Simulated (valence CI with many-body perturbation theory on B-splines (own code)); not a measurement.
Which ion has this spectrum?

A relativistic CI+MBPT calculation for an atom or ion with 74 electrons gives these levels (eV):

```csv
J,Parity,E,g
4,even,0.000,1.22
2,even,2.592,1.23
0,even,9.371,
3,even,48.401,1.32
4,even,48.680,1.19
1,even,50.052,1.21
5,even,51.721,1.13
6,even,52.081,1.10
2,even,53.892,1.01
3,even,54.509,1.07
0,even,56.820,
1,even,58.878,1.29
4,even,59.487,1.06
3,even,59.638,1.06
```

The energies are calculated, and their last digits are not significant.

(1) Which is it?
A. Lv42+
B. Mc41+
C. Fl40+
D. Ts43+

Results:

(1) D. Ts43+, ground level (5d3/2^4 5d5/2^2) J=4.

Cost: the run behind this took 41 min (wall time) on one thread of Intel Xeon at 2.3 GHz. The host was shared, so the time is rough.
